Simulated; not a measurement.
Program: an electronic-structure code.

Input:

```yaml
crystal:
  lattice:
    - [0.0, 5.43, 5.43]
    - [5.43, 0.0, 5.43]
    - [5.43, 5.43, 0.0]
  atoms:
    - { symbol: Si, position: [-0.00400967, -0.00309854, -0.00372875] }
    - { symbol: Si, position: [0.12176502, 0.12260746, 0.12046043] }
    - { symbol: Si, position: [-0.00375932, -0.00293637, 0.49621109] }
    - { symbol: Si, position: [0.12117622, 0.12226795, 0.62114662] }
    - { symbol: Si, position: [-0.00055032, 0.4957698, -0.0051025] }
    - { symbol: Si, position: [0.12184551, 0.62120143, 0.12019161] }
    - { symbol: Si, position: [-0.00410765, 0.49741213, 0.49586176] }
    - { symbol: Si, position: [0.12177139, 0.62130812, 0.62174159] }
    - { symbol: Si, position: [0.49493973, 0.00030955, -0.00509016] }
    - { symbol: Si, position: [0.62029473, 0.12274302, 0.12026438] }
    - { symbol: Si, position: [0.49630048, -0.00309847, 0.49595986] }
    - { symbol: Si, position: [0.62048974, 0.12260713, 0.62173488] }
    - { symbol: Si, position: [0.49494001, 0.49585302, -0.00509116] }
    - { symbol: Si, position: [0.62107794, 0.62194456, 0.12104789] }
    - { symbol: Si, position: [0.494927, 0.49576943, 0.49941917] }
    - { symbol: Si, position: [0.62022198, 0.62120141, 0.62181389] }
    - { symbol: F, position: [0.87090242, 0.87155595, 0.37087171] }
total_charge: -1
basis:
  ecutwfc: 420.0
kpoints:
  mp_grid: { grid: [2, 2, 2] }
hamiltonian:
  xc: lda
  pseudopotentials: { kind: paw, paw: { folder: soft_1 } }
scf:
  occupations: { method: fermi_dirac, width: 0.02 }
  lower_state_search: "off"
  max_iter: 74
neb:
  images: 5
  f_tol: 0.03
  initial_path: idpp
  max_iterations: 8
  final_atoms:
    - { symbol: Si, position_ang: [0.0027246, 0.00336046, -0.01032715] }
    - { symbol: Si, position_ang: [0.12924587, 0.12959344, 0.11525672] }
    - { symbol: Si, position_ang: [0.00336584, 0.00465643, 0.4884111] }
    - { symbol: Si, position_ang: [0.12867659, 0.12947093, 0.6113193] }
    - { symbol: Si, position_ang: [0.00350353, 0.5027609, -0.00986022] }
    - { symbol: Si, position_ang: [0.12906966, 0.6249799, 0.11552711] }
    - { symbol: Si, position_ang: [0.00339754, 0.50245847, 0.4885986] }
    - { symbol: Si, position_ang: [0.12647427, 0.62905572, 0.6145669] }
    - { symbol: Si, position_ang: [0.50245836, 0.00387089, -0.01013728] }
    - { symbol: Si, position_ang: [0.6243548, 0.12951223, 0.11560068] }
    - { symbol: Si, position_ang: [0.50178544, 0.0042729, 0.48881915] }
    - { symbol: Si, position_ang: [0.62755799, 0.12896808, 0.61415655] }
    - { symbol: Si, position_ang: [0.50225363, 0.5027554, -0.00984164] }
    - { symbol: Si, position_ang: [0.62768632, 0.62807617, 0.11519581] }
    - { symbol: Si, position_ang: [0.50165893, 0.50393986, 0.49013006] }
    - { symbol: Si, position_ang: [0.62768082, 0.62859013, 0.61451744] }
    - { symbol: F, position_ang: [0.75406239, 0.75352009, 0.73759705] }
  order_check: true
```

Launched with:

```bash
$ dft run input.yaml --threads 1 --pin off --max-ram 3072MiB --backend cpu --events-out ev --progress --plain --runs-dir out
```

Problem. Does this input run?

Solution. The input was rejected before any iteration.

```
Error: 17 input errors — fix all and re-run
  1. invalid value for `neb.final_atoms`: atom 0 takes position alone, and under basis.gaussian position_ang alone
  2. invalid value for `neb.final_atoms`: atom 1 takes position alone, and under basis.gaussian position_ang alone
  3. invalid value for `neb.final_atoms`: atom 2 takes position alone, and under basis.gaussian position_ang alone
  4. invalid value for `neb.final_atoms`: atom 3 takes position alone, and under basis.gaussian position_ang alone
  5. invalid value for `neb.final_atoms`: atom 4 takes position alone, and under basis.gaussian position_ang alone
  6. invalid value for `neb.final_atoms`: atom 5 takes position alone, and under basis.gaussian position_ang alone
  7. invalid value for `neb.final_atoms`: atom 6 takes position alone, and under basis.gaussian position_ang alone
[...]
 15. invalid value for `neb.final_atoms`: atom 14 takes position alone, and under basis.gaussian position_ang alone
 16. invalid value for `neb.final_atoms`: atom 15 takes position alone, and under basis.gaussian position_ang alone
 17. invalid value for `neb.final_atoms`: atom 16 takes position alone, and under basis.gaussian position_ang alone
```

Run time: the LDA path search behind this (17 atoms in its input) lasted 0.03 s of wall time on one thread of Arm Neoverse V1. The host was shared with other jobs. The program was a development build.
